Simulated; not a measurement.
Computed with an electronic-structure code on PBE0-D4/def2-TZVP structures; ΔE is electronic, products minus reactants. CBS: MP2 limit from def2 TZ/QZ plus the TZ coupled-cluster correction, frozen cores. Functionals use def2-TZVPP. B3LYP here is the variant with VWN-RPA as its local correlation; programs differ in this. HSE06 is defined as in plane-wave codes. For Br outer-core shells are correlated without core-valence functions, which leaves a few kJ/mol of doubt a bond. Scalar relativity is left out up to krypton. Each species was taken in one conformer, which may not be the lowest.

Reaction (ligand exchange at a Zn–Br bond): `[CH3][Zn][Br]` + `F[Si](F)(F)S` → `[CH3][Zn][S][Si](F)(F)F` + HBr

`[CH3][Zn][Br]`:

```xyz
6

C     0.126   -0.296    0.764
Zn   -0.167    0.393   -1.015
Br   -0.508    1.195   -3.086
H    -0.237    0.415    1.509
H     1.191   -0.465    0.933
H    -0.404   -1.241    0.896
```

`F[Si](F)(F)S`:

```xyz
6

F     0.760    1.434   -1.051
Si    0.313    0.107   -0.338
F     1.577   -0.557    0.324
F    -0.187   -0.906   -1.434
S    -1.167    0.600    1.051
H    -1.297   -0.679    1.448
```

`[CH3][Zn][S][Si](F)(F)F`:

Cartesian coordinates in Å:
```
C -0.695 2.346 0.185
Zn -0.095 0.721 -0.663
S 0.593 -1.060 -1.769
Si 0.651 -2.250 -0.084
F 2.086 -2.821 0.229
F -0.308 -3.497 -0.167
F 0.205 -1.426 1.204
H -0.294 2.403 1.198
H -0.358 3.219 -0.375
H -1.785 2.364 0.240
```

HBr:

Cartesian coordinates in Å:
```
Br -0.136 0.084 0.692
H 0.136 -0.084 -0.692
```

```csv
level,ΔE (kJ/mol),difference from CCSD(T)/CBS
LDA (SPW92),28.6,-7.5
PBE-D4,30.1,-6.0
revPBE-D4,29.0,-7.1
BLYP-D4,32.7,-3.4
r2SCAN-D4,33.3,-2.8
B97M-V,32.0,-4.1
PBE0-D4,33.7,-2.4
r2SCANh-D4,34.5,-1.6
r2SCAN0-D4,36.2,0.1
CAM-B3LYP-D4,37.1,1.0
ωB97X-V,36.4,0.3
ωB97M-V,35.1,-1.0
PBE-QIDH,36.8,0.7
PBE,34.3,-1.8
revPBE,37.0,0.9
BLYP,40.9,4.8
PBE0,37.5,1.4
B3LYP,42.3,6.2
r2SCANh,35.9,-0.2
r2SCAN0,37.8,1.7
HSE06,37.7,1.6
BHLYP,46.0,9.9
CAM-B3LYP,41.2,5.1
LC-ωPBE,36.1,0.0
RPA@PBE/def2-TZVPP,32.0,-4.1
HF/def2-SVP,43.3,7.2
MP2/def2-SVP,30.5,-5.6
CCSD/def2-SVP,32.4,-3.7
CCSD(T)/def2-SVP,30.1,-6.0
HF/def2-TZVPP,56.5,20.4
MP2/def2-TZVPP,32.5,-3.6
SCS-MP2/def2-TZVPP,35.8,-0.3
CCSD/def2-TZVPP,37.8,1.7
CCSD(T)/def2-TZVPP,34.1,-2.0
HF/def2-QZVPP,56.7,20.6
MP2/def2-QZVPP,33.7,-2.4
SCS-MP2/def2-QZVPP,36.8,0.7
HF/CBS(def2),56.8,20.7
MP2/CBS(def2),34.5,-1.6
CCSD/CBS(def2),39.7,3.6
CCSD(T)/CBS,36.1,0
```

Largest T1 diagnostic among the species: 0.013.

From PBE to PBE0 (25 % exact exchange), in def2-TZVPP and without D4, ΔE moves by +3.2 kJ/mol. The D4 term adds −6.7 kJ/mol with B3LYP and −3.8 kJ/mol with PBE0; it sums over pairs of atoms, weighted by their polarisabilities, and B3LYP, whose exchange is more repulsive, gets the larger term.

Wall times of runs on species here (2 to 10 atoms): revPBE-D4/def2-TZVPP single point (4 runs), 0.59 to 2.9 s each on 2 to 4 threads, plus one NVIDIA H100 GPU for one of the runs; CCSD(T)/def2-SVP single point (2 runs), 0.45 to 3.4 s each on 2 threads; B3LYP-D4/def2-TZVPP single point (4 runs), 0.55 to 6 s each on 2 to 4 threads, plus one NVIDIA H100 GPU for one of the runs; B97M-V/def2-TZVPP single point (4 runs), 1.4 to 10 s each on 2 to 4 threads, plus one NVIDIA H100 GPU for one of the runs; wB97M-V/def2-TZVPP single point (4 runs), 1.5 to 13 s each on 2 to 4 threads, plus one NVIDIA H100 GPU for one of the runs; PBE0-D4/def2-TZVP vibrational analysis (4 runs), 3.5 s to 1.7 min each on 2 to 4 threads, plus one NVIDIA H100 GPU for one of the runs. They ran on AMD EPYC 7R13 or Arm Neoverse V1 (where recorded). Some hosts and some GPUs were shared, and the program was a development build.
